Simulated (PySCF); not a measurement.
Molecules (atom-mapped SMILES):
1. `[CH2:1]=[CH:2][c:3]1[cH:4][p:5][c:6]([Cl:7])[o:8]1`
2. `[N:1]#[C:2][CH2:3][C:4]1([F:5])[C:6]([F:7])=[C:8]1[F:9]`
3. `[CH3:1][O:2][Si@@H:3]([F:4])[CH:5]=[O:6]`
4. `[CH2:1]=[CH:2][P:3]([SiH3:4])[C:5]([CH3:6])=[O:7]`
5. `[CH2:1]=[CH:2][C@@H:3]1[C@H:4]([SiH3:5])[P@H:6]1=[O:7]`
6. `[CH3:1][C@@H:2]1[CH:3]=[C:4]1[F:5]`

Couplings at B3LYP/pcJ-1, PySCF, geometries GFN2-xTB, gas phase, one conformer each, non-relativistic. The small spin–dipole term is missing from some H,H and C,H values.

Problem. Order these C–H bonds by ¹J(C,H), smallest first (hydrogens on one carbon that are equivalent are averaged).
A. molecule 3, H on C1
B. molecule 3, H on C5
C. molecule 1, H on C2
D. molecule 4, H on C2
E. molecule 1, H on C4
F. molecule 2, H on C3
G. molecule 4, H on C6

Solution. G (135 Hz, methyl carbon α to a carbonyl), F (142 Hz, sp3 CH2 α to a nitrile), A (149 Hz, methyl carbon bonded to O), B (162 Hz, carbonyl carbon), C (168 Hz, alkene CH), D (174 Hz, alkene CH), E (182 Hz, ring CH next to a ring phosphorus).

One-bond C–H couplings grow with the s character of the carbon hybrid and with electronegative substituents on the carbon.

Run times: 6 timed runs behind this (B3LYP/pcJ-1 indirect spin-spin coupling; inputs of 10 to 16 atoms) took 26 s to 4.5 min of wall time each (median 78 s), on one thread of Arm Neoverse N1 or Arm Neoverse V1 (where recorded). Some hosts were shared with other jobs.
